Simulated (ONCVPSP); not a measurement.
PBE ONCV dataset for copper, fully relativistic all-electron reference.

The input file (ONCVPSP 4.0.1):

```
# ATOM AND REFERENCE CONFIGURATION
# atsym  z   nc   nv     iexc    psfile
  Cu 29.00    4    2        4      upf
#
#   n    l    f
    1    0    2.00
    2    0    2.00
    2    1    6.00
    3    0    2.00
    3    1    6.00
    3    2   10.00
#
# PSEUDOPOTENTIAL AND OPTIMIZATION
# lmax
    2
#
#   l,   rc,      ep,       ncon, nbas, qcut
    0    1.15    0.07    3    8    6.30
    1    1.10    0.00    5    8   15.00
    2    0.85    0.00    4    9   14.80
#
# LOCAL POTENTIAL
# lloc, lpopt,  rc(5),   dvloc0
    2    5    0.85    0.00
#
# VANDERBILT-KLEINMAN-BYLANDER PROJECTORs
# l, nproj, debl
    0    2    2.60
    1    2    2.60
    2    0    1.10
#
# MODEL CORE CHARGE
# icmod, fcfact, rcfact
    3    4.25    1.05
#
# LOG DERIVATIVE ANALYSIS
# epsh1, epsh2, depsh
   -4.00    5.00    0.02
#
# OUTPUT GRID
# rlmax, drl
    6.00    0.01
#
# TEST CONFIGURATIONS
# ncnf
    4
# nvcnf
#   n    l    f
    3
    3    1    6.00
    3    2   10.00
    4    0    1.00
#
    2
    3    1    6.00
    3    2    9.00
#
    2
    3    1    6.00
    3    2    8.00
#
    3
    3    1    6.00
    3    2    9.00
    4    0    2.00
#
```

Command:

```bash
oncvpspr.x < Cu.dat > Cu.out
```

Resulting log (shortened: citation, most of the input echo, consistency checks and plot data are left out):

```
ONCVPSP  (Optimized Norm-Conservinng Vanderbilt PSeudopotential)
relativistic version 4.0.1

#   n    l    f        energy (Ha)
    1    0    2.00    -3.2550908D+02
    2    0    2.00    -3.9339460D+01
    2    1    6.00    -3.3746552D+01    -3.4499872D+01
    3    0    2.00    -4.5308161D+00
    3    1    6.00    -2.9374464D+00    -3.0319582D+00
    3    2   10.00    -4.9794900D-01    -5.0798003D-01

Reference configufation results
  iterations    28
  all-electron total energy (Ha)   -1.65460222D+03

Begin loop to  construct optimized pseudo wave functions
and semi-local pseudopoentials for all angular momenta

   Wellstate for l =  0  n =  5 kap= -1
     eigenvalue =   0.0700
     asymptotic potential =   0.5700
     half-point radius =  6.7767

   Wellstate for l =  0  n =  6 kap= -1
     eigenvalue =   2.6700
     asymptotic potential =   3.1700
     half-point radius =  3.1947

Calculating optimized projector #   1

 for l=   0

    Fraction of norm inside rc  0.018385
    Optimizing pswf for qcut=   6.30 a_B^-1,  ecut=  19.82 Ha
    Residual kinetic energy error=  1.21D-05 Ha
 ERROR pspot:  first pseudo wave function has node,          program will stop
 ERROR pspot: try changing psp parameters for this l
```

The run stopped because the optimised pseudo-wave of the first projector has a node, so the radial equation cannot be inverted for a potential.

The run took about 0.48 s on one core of a shared server CPU.
